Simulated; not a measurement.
A set of 12 reactions (redistribution), with CCSD(T)/CBS values in kJ/mol:

| reaction | ΔE |
| --- | --- |
| `[AuH]` + `C[O][Zn][O][SiH3]` → `C[O][Au]` + `[SiH3][O][ZnH]` | 142.9 |
| `[SiH3][GeH2][B](Cl)Cl` + `C[NH][GeH3]` → `C[NH][GeH2][SiH3]` + `Cl[B](Cl)[GeH3]` | 10.9 |
| `CB(O)[SiH3]` + `F[CH]([SiH3])[SnH3]` → `CB(O)[SiH2][SiH3]` + `F[CH2][SnH3]` | -18.6 |
| `[F][SnH2][Br]` + `N=C[SiH](N)N` → `[NH2][SnH2][Br]` + `N=C[SiH](N)F` | -30.7 |
| `C=C[Si](Cl)(Cl)Cl` + `F[SiH]1[CH2][AlH]1` → `C=C[Si](F)(Cl)Cl` + `Cl[SiH]1[CH2][AlH]1` | -15.1 |
| `CCB(N)S` + `C=CSBO` → `CCBS` + `C=C(N)SBO` | 129.9 |
| `O[SiH2][SiH](F)S` + `[SiH3][O][Cd][Cl]` → `O[SiH2][SiH](S)Cl` + `[F][Cd][O][SiH3]` | 119.1 |
| `[SH][In]([SH])[Cl]` + `N[SiH2]S[SiH2]N` → `[SH][InH][SH]` + `N[SiH2]S[SiH](N)Cl` | 6.0 |
| `NB(N)Cl` + `O[CH2][GeH2][SiH3]` → `NB(N)CO` + `[SiH3][GeH2][Cl]` | -6.6 |
| `[F][SnH2][Br]` + `N[SiH]1N=C1Cl` → `[F][SnH]([Cl])[Br]` + `N[SiH]1C=N1` | -115.0 |
| `O[Si]1(Cl)CO1` + `[CH3][Mo]([F])(=[S])=[S]` → `O[Si]1(F)CO1` + `[CH3][Mo](=[S])(=[S])[Cl]` | -67.0 |
| `C[O][Al]([SH])[SH]` + `C=C[Si](O)(Cl)Cl` → `[SH][Al]([SH])[Cl]` + `C=C[Si](O)(Cl)OC` | -44.2 |

Computed with an electronic-structure code on PBE0-D4/def2-TZVP structures; ΔE is electronic, products minus reactants. CCSD(T)/CBS is the MP2 limit (def2-TZVPP, def2-QZVPP) plus CCSD(T) − MP2 in def2-TZVPP, frozen cores. This one scheme is used for every species. Functionals use def2-TZVPP. B3LYP here is the variant with VWN-RPA as its local correlation; programs differ in this. Elements past krypton have def2 core potentials. For Au, Br, Cd, Ge, In, Mo, Sn outer-core shells are correlated without core-valence functions, which leaves a few kJ/mol of doubt a bond. Scalar relativity is left out up to krypton. One conformer a species, not always the lowest.

Question: Give the mean, mean absolute and largest difference (level minus CCSD(T)/CBS, kJ/mol) for: PBE-D4, PBE0-D4, B3LYP-D4, ωB97X-V, PBE, PBE0, B3LYP, HF/def2-TZVPP, CCSD/def2-TZVPP, MP2/def2-QZVPP, SCS-MP2/def2-QZVPP, HF/CBS(def2), MP2/CBS(def2), CCSD/CBS(def2). (An estimate is asked.)

Answer: Computed: 
```tsv
level	mean	mean absolute	largest
PBE-D4	-1.7	11.5	-25.2
PBE0-D4	-1.4	7.0	-14.3
B3LYP-D4	-1.1	6.1	-20.7
ωB97X-V	-0.6	6.1	20.3
PBE	-0.9	10.8	-24.1
PBE0	-0.7	6.7	15.0
B3LYP	0.2	6.3	-18.7
HF/def2-TZVPP	0.0	8.1	24.4
CCSD/def2-TZVPP	-0.3	2.2	-5.2
MP2/def2-QZVPP	-0.1	4.8	-24.1
SCS-MP2/def2-QZVPP	0.1	3.1	-16.5
HF/CBS(def2)	0.2	8.1	23.3
MP2/CBS(def2)	0.2	4.7	-23.9
CCSD/CBS(def2)	0.6	1.7	4.7
```

The largest T1 diagnostic in the set is 0.033, for `C[O][Au]` (customary mark 0.02).

CCSD(T)/CBS is a level of theory with its own doubt, and the functionals carry their triple-zeta basis error, so these figures describe this set and don't rank the functionals.

Wall times of runs on species here (2 to 14 atoms): PBE-D4/def2-TZVPP single point (47 runs), 0.71 to 11 s each on 2 to 4 threads, plus one NVIDIA H100 GPU for 6 of the runs; wB97X-V/def2-TZVPP single point (47 runs), 1.6 to 19 s each on 2 to 4 threads, plus one NVIDIA H100 GPU for 6 of the runs; MP2/def2-QZVPP single point (40 runs), 3.6 to 39 s each on 2 to 4 threads, plus one NVIDIA H100 GPU for 6 of the runs; PBE0-D4/def2-TZVP vibrational analysis (34 runs), 6.5 s to 6.5 min each on 2 to 4 threads, plus one NVIDIA H100 GPU for 2 of the runs. They ran on various AMD EPYC, Arm Neoverse and Intel Xeon processors (where recorded). Some hosts and some GPUs were shared with other jobs. The program was a development build.
